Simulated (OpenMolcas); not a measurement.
Pa4+ with 2 ligands (chloride) in linear coordination (D∞h) at 2.4 Å. Ligand basis ANO-RCC-VDZP.
```
Pa    0.0000    0.0000    0.0000
Cl    0.0000    0.0000    2.4000
Cl    0.0000    0.0000   -2.4000
```

```json
{"Program": "OpenMolcas 26.06", "Method": "SS-CASPT2, IPEA 0.25 Eh, imaginary shift 0.1 Eh (closed shells correlated: 6s 6p and the ligand valence shells)", "Basis": "ANO-RCC-VDZP [8s7p5d3f1g]", "Scalar Hamiltonian": "DKH2, point nucleus", "Active space": "1 electron in 7 orbitals (5f)", "State averaging": "2S+1 = 2 odd, 7 roots", "Spin-orbit coupling": "RASSI with atomic mean-field integrals over the reference wave functions"}
```

(1) What is the spin-free ground state (labels by Λ)?

(2) Where is the first state of the same spin?

(3) What are the lowest two levels with spin-orbit coupling?

(4) What is χT at 300 K, and how does it compare with the textbook value?

Results:

(1) 2Φ, 2-fold in its orbital part; it has the highest spin that f1 allows.

(2) 2Δ at 960 cm-1 above the ground state.

(3) A 2-fold level with g = 0.00, 0.00, 4.22, then a 2-fold level 1610 cm-1 above it. Their leading multiplicities are 2 (100 %) and 2 (100 %).

(4) Hund's rules give f1 the level 2F5/2 with g = 0.857, so an isolated free-ion multiplet has χT = g² J(J+1) / 8 = 0.804 cm3 K/mol. The computed 0.620 at 300 K differs by -23 %, through the field's splitting, the mixing of terms and any other multiplet in reach.

Splittings of an f shell from a small cluster at a set distance can be off by tens of per cent, mostly too small. No measured value stands beside these numbers; the geometry was imposed, not optimised, and the real ion may take another.

Cost: the OpenMolcas run behind this (3 atoms in its input) took 8.4 s on one thread of Arm Neoverse V1. Command: `OMP_NUM_THREADS=1 MOLCAS_MEM=2457 MOLCAS_PROJECT=a pymolcas a.inp > a.log`. The host was shared with other jobs, which can slow a run.
